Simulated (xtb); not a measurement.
Al₂Br₄Cl₂, charge -1, doublet, geometry from GFN2-xTB of the parent state (such geometries of metal compounds can be far from the true shape) (a state made from the parent by changing its charge; the spin is typed, not shown lowest); GFN0-xTB in xtb.

xtb was given this input:
```
$ xtb mol.xyz --gfn 0 --chrg -1 --uhf 1 --json

# file mol.xyz
8

Al     1.57595536     0.00517341     0.00804786
Al    -1.57595536    -0.00517341    -0.00804786
Cl    -0.00501825     1.56010127    -0.02019171
Br     2.60933037    -0.00076430     2.00133907
Br     2.62957257     0.01796212    -1.97458581
Cl     0.00501825    -1.56010127     0.02019171
Br    -2.62979808     0.05214538     1.97367844
Br    -2.60910486    -0.06934319    -2.00043169
```

Q: Predict the main parts of the log of this xtb run.

A: 
```
   ID    Z sym.   atoms
    1   13 Al     1, 2
    2   17 Cl     3, 6
    3   35 Br     4, 5, 7, 8

           -------------------------------------------------
          |                Calculation Setup                |
           -------------------------------------------------

molecular fragmentation (1/2 indicates fragments):
11111112
# atoms in fragment 1/2:     7     1
 fragment masses (1/2) :      364.58       79.90
CMA distance (Bohr)    :   7.576
constraining FC (au)   :  0.0500

           -------------------------------------------------
          |                 G F N 0 - x T B                 |
           -------------------------------------------------

          ...................................................
          :                      SETUP                      :
          :.................................................:
          :  # basis functions                  80          :
          :  # atomic orbitals                  72          :
          :  # shells                           24          :
          :  # electrons                        49          :
          :  electronic temp.          300.0000000     K    :
          :  accuracy                    1.0000000          :
          :  -> integral cutoff          0.2500000E+02      :
          :  -> integral neglect         0.1000000E-07      :
          ...................................................

         :::::::::::::::::::::::::::::::::::::::::::::::::::::
         ::                     SUMMARY                     ::
         :::::::::::::::::::::::::::::::::::::::::::::::::::::
         :: total energy             -27.393740757051 Eh    ::
         :: gradient norm              0.088293207184 Eh/a0 ::
         :: HOMO-LUMO gap              0.087986983133 eV    ::
         ::.................................................::
         :: H0 energy                -26.076629085363 Eh    ::
         :: repulsion energy           0.052842263818 Eh    ::
         :: electrostat energy        -1.364609886035 Eh    ::
         :: -> Gsolv                   0.000000000000 Eh    ::
         ::    -> Gsasa                0.000000000000 Eh    ::
         ::    -> Gshift               0.000000000000 Eh    ::
         :: dispersion energy         -0.005344049471 Eh    ::
         :: short-range corr.          0.000000000000 Eh    ::
         :: add. restraining           0.000000000000 Eh    ::
         :: total charge              -1.000000000000 e     ::
         :::::::::::::::::::::::::::::::::::::::::::::::::::::

           -------------------------------------------------
          |                Property Printout                |
           -------------------------------------------------

    * Orbital Energies and Occupations

         #    Occupation            Energy/Eh            Energy/eV
      -------------------------------------------------------------
         1        2.0000           -0.9908562             -26.9626
       ...           ...                  ...                  ...
        13        2.0000           -0.4459700             -12.1355
        14        2.0000           -0.4434247             -12.0662
        15        2.0000           -0.4378776             -11.9153
        16        2.0000           -0.4322551             -11.7623
        17        2.0000           -0.4287767             -11.6676
        18        2.0000           -0.4274089             -11.6304
        19        2.0000           -0.4261109             -11.5951
        20        2.0000           -0.4259558             -11.5908
        21        2.0000           -0.4247656             -11.5585
        22        2.0000           -0.4232744             -11.5179
        23        2.0000           -0.4222655             -11.4904
        24        2.0000           -0.4218113             -11.4781
        25        0.8458           -0.1853392              -5.0433 (HOMO)
        26        0.1542           -0.1821058              -4.9554 (LUMO)
        27                         -0.1312875              -3.5725
        28                         -0.1178739              -3.2075
        29                         -0.1039663              -2.8291
        30                         -0.0997401              -2.7141
        31                         -0.0943912              -2.5685
        32                         -0.0870847              -2.3697
        33                         -0.0863998              -2.3511
        34                         -0.0779117              -2.1201
        35                         -0.0683262              -1.8592
        36                         -0.0654683              -1.7815
       ...                                ...                  ...
        72                          3.2408285              88.1874
      -------------------------------------------------------------
                  HL-Gap            0.0032335 Eh            0.0880 eV
             Fermi-level            0.0000000 Eh            0.0000 eV

     #   Z          covCN         q      C6AA      α(0)
     1  13 Al       3.416     0.331   138.594    22.925
     2  13 Al       3.416     0.331   138.594    22.925
     3  17 Cl       1.555    -0.176   102.688    15.491
     4  35 Br       0.796    -0.327   189.444    22.205
     5  35 Br       0.796    -0.327   189.444    22.205
     6  17 Cl       1.555    -0.176   102.688    15.491
     7  35 Br       0.796    -0.327   189.444    22.205
     8  35 Br       0.796    -0.327   189.444    22.205

 Mol. C6AA /au·bohr⁶  :       9688.559092
 Mol. C8AA /au·bohr⁸  :     632513.840110
 Mol. α(0) /au        :        165.652065

Wiberg/Mayer (AO) data.
largest (>0.10) Wiberg bond orders for each atom

 ---------------------------------------------------------------------------
     #   Z sym  total        # sym  WBO       # sym  WBO       # sym  WBO
 ---------------------------------------------------------------------------
     1  13 Al   2.943 --     4 Br   0.951     5 Br   0.951     3 Cl   0.494
                             6 Cl   0.494
     2  13 Al   2.943 --     8 Br   0.951     7 Br   0.951     6 Cl   0.494
                             3 Cl   0.494
     3  17 Cl   1.114 --     2 Al   0.494     1 Al   0.494
     4  35 Br   1.051 --     1 Al   0.951
     5  35 Br   1.051 --     1 Al   0.951
     6  17 Cl   1.114 --     2 Al   0.494     1 Al   0.494
     7  35 Br   1.051 --     2 Al   0.951
     8  35 Br   1.051 --     2 Al   0.951
 ---------------------------------------------------------------------------

Topologies differ in total number of bonds
Writing topology from bond orders to xtbtopo.mol

 dipole moment from electron density (au)
     X       Y       Z
  -0.0000  -0.0000  -0.0000  total (Debye):    0.000

           -------------------------------------------------
          | TOTAL ENERGY              -27.393740757051 Eh   |
          | GRADIENT NORM               0.088293207184 Eh/α |
          | HOMO-LUMO GAP               0.087986983133 eV   |
           -------------------------------------------------

normal termination of xtb
```
